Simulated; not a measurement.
Match the barriers

Saddle point of C2H6Cl2OSn, closed shell (C₂H₆Cl₂OSn ([CH3][O][Sn]([CH3])([Cl])[Cl]) → CH₂Cl₂Sn ([CH2][Sn]([Cl])[Cl]) + CH₄O ([CH3][OH]) (still joined by a long Sn–O bond); bonds formed: O2–H5; bonds broken: C4–H5; bonds weakened to dative contacts: Sn1–O2), PBE0-D4/def2-TZVP structure:

```
atom    x (Å)    y (Å)    z (Å)
 Sn1  -0.8888   1.1962   0.2318
  O2   0.8300  -0.0592  -0.1907
  C3   1.4620  -1.0456   0.6092
  C4  -1.3916   0.1061  -1.4629
  H5   0.0998  -0.3777  -0.9540
 Cl6  -1.2967   0.5049   2.4140
 Cl7   0.1365   3.2578   0.4617
  H8   1.9840  -0.5491   1.4271
  H9   2.1877  -1.5877   0.0008
 H10   0.7359  -1.7479   1.0274
 H11  -1.5618   0.7725  -2.3118
 H12  -2.2969  -0.4704  -1.2528
```

Computed with an electronic-structure code (basis: def2-TZVPP, with def2-QZVPP for the basis limit); correlated methods freeze the cores. Filled d shells of the heavier atoms are correlated. Core potentials replace the inner electrons of the atoms past krypton. The def2 sets are not built for correlating such inner shells, so the correlated values are less sure here. Extrapolation: Hartree–Fock as exp(−7.88 √X), correlation as X^−2.97. Four methods, as single points on the PBE0-D4 structures, gave these electronic barriers from the start structure: 2.191, 2.376, 2.475, 3.059 eV.

The methods were, in alphabetical order, BLYP-D4, CCSD(T), HF, PBE0-D4. Which gave which? (A judgement: the text doesn't fix the answer.)

Computed: BLYP-D4 2.191; PBE0-D4 2.376; CCSD(T) 2.475; HF 3.059 eV. For comparison, CCSD(T) at an estimated basis limit (MP2 extrapolated from triple and quadruple zeta, plus CCSD(T) − MP2 in triple zeta) gives 2.469 eV.

No T1 diagnostic of these runs exceeds 0.014. The restricted Hartree–Fock reference is unstable towards an unrestricted one at one or more of these structures. The start structure is not quite a true minimum (one mode of 32i cm⁻¹).

Labels in which every atom is bracketed show which atoms are joined, not bond orders.

For scale, one of the runs: CCSD(T)/def2-TZVPP, 311 basis functions, launched by `dft run in.yaml --threads 2 --pin off --events-out ev --progress --plain --max-ram 32768MiB --backend cuda --devices 0, --max-vram 18GiB`. Time: 25 s of wall clock on 2 CPU threads of an AMD EPYC 7R13 and a share of one NVIDIA H100; the host was shared. Peak host memory: 0.93 GiB.
